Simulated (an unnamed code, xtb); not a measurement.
## Two isomers of C5H7BrO2

Structure I: `C/C(=C\C(=O)O)CBr`, a singlet. Structure II: `O=C1CC[C@H](Br)CO1`, a singlet. Both are isolated molecules in the gas phase, relaxed with B3LYP-D3(BJ)/def2-SVP; the shapes shown needn't be the lowest conformers.

I (Å):

```xyz
15

C    -0.4627   -1.4925    0.7241
C    -0.9916   -0.3824   -0.1343
C    -0.7360    0.9344    0.0280
C     0.1095    1.5389    1.0810
C    -1.8979   -0.7863   -1.2576
Br   -0.8975   -1.7248   -2.6929
O     0.6995    0.9771    1.9778
O     0.1586    2.8818    0.9302
H    -1.3058   -2.0312    1.1912
H     0.2069   -1.1219    1.5054
H     0.0665   -2.2243    0.0927
H    -1.1731    1.6542   -0.6678
H     0.7263    3.2170    1.6446
H    -2.3765    0.0696   -1.7450
H    -2.6571   -1.5091   -0.9319
```

II (Å):

```xyz
15

C     1.6149   -0.1099    0.5485
C     0.9377   -0.7710    1.7401
C    -0.5878   -0.8285    1.6840
C    -1.0541   -1.2153    0.2901
C    -0.4721   -0.2575   -0.7306
Br   -0.5379   -3.0864   -0.1322
O     2.7423    0.2968    0.5852
O     0.9333   -0.0610   -0.6272
H     1.3024   -0.2631    2.6434
H     1.3463   -1.7950    1.7697
H    -1.0151    0.1675    1.9006
H    -0.9834   -1.5191    2.4423
H    -2.1480   -1.2141    0.2070
H    -0.6617   -0.5966   -1.7576
H    -0.9748    0.7195   -0.5969
```

Runs give these differences E(II) − E(I): GFN2-xTB −0.593 eV; HF/STO-3G −1.541 eV (at GFN2-xTB geometries); r2SCAN-D4/def2-SVP −0.166 eV (at GFN2-xTB geometries).

Q: Estimate E(II) − E(I) at the level CCSD(T)/def2-SVP + ΔMP2/def2-TZVPP.

A: Too close to call at this level: CCSD(T)/def2-SVP + ΔMP2/def2-TZVPP gives E(II) − E(I) = −0.051 eV.

How the difference moves with the method:

| level | geometry | E(II) − E(I) (eV) | departure from the last row (eV) | job, with rough time for the two |
| --- | --- | --- | --- | --- |
| GFN2-xTB | GFN2-xTB | −0.593 | −0.542 | optimisation |
| HF/STO-3G | GFN2-xTB | −1.541 | −1.490 | single point, 0.66 s |
| r2SCAN-D4/def2-SVP | GFN2-xTB | −0.166 | −0.115 | single point, 5.4 s |
| B3LYP-D3(BJ)/def2-SVP | B3LYP-D3(BJ)/def2-SVP | −0.081 | −0.029 | optimisation, 87 s |
| HF/def2-SVP | B3LYP-D3(BJ)/def2-SVP | −0.041 | +0.010 | part of the CCSD(T) run |
| MP2/def2-SVP | B3LYP-D3(BJ)/def2-SVP | −0.109 | −0.058 | part of the CCSD(T) run |
| CCSD(T)/def2-SVP | B3LYP-D3(BJ)/def2-SVP | −0.090 | −0.039 | single point |
| CCSD(T)/def2-SVP + ΔMP2/def2-TZVPP | B3LYP-D3(BJ)/def2-SVP | −0.051 |  | single point, 3.8 min |

As drawn, II has 1 C–C, 1 C–O, 1 C–H in place of 1 C=C, 1 O–H. Structure I has no ring, II a 6-membered ring.

The largest departure from CCSD(T)/def2-SVP + ΔMP2/def2-TZVPP is that of HF/STO-3G, 1.490 eV. The last row adds to CCSD(T) the change of the MP2 difference between the two basis sets, here +0.039 eV.

With thermal terms from frequencies at re-optimised GFN2-xTB minima (ideal gas, soft modes damped towards free rotors, one conformer each, 298.15 K, 1 atm): the zero-point term adds +0.091 eV; ΔH is −0.007 and ΔG +0.110 eV.

The correlated steps freeze 16 core orbitals; the filled d shell of Br is correlated, in a basis made for valence electrons. Mirror images aren't counted in ΔG. Programs: unnamed code, xtb 6.7.1; the last row on 4 threads of Arm Neoverse V1 on a shared host.
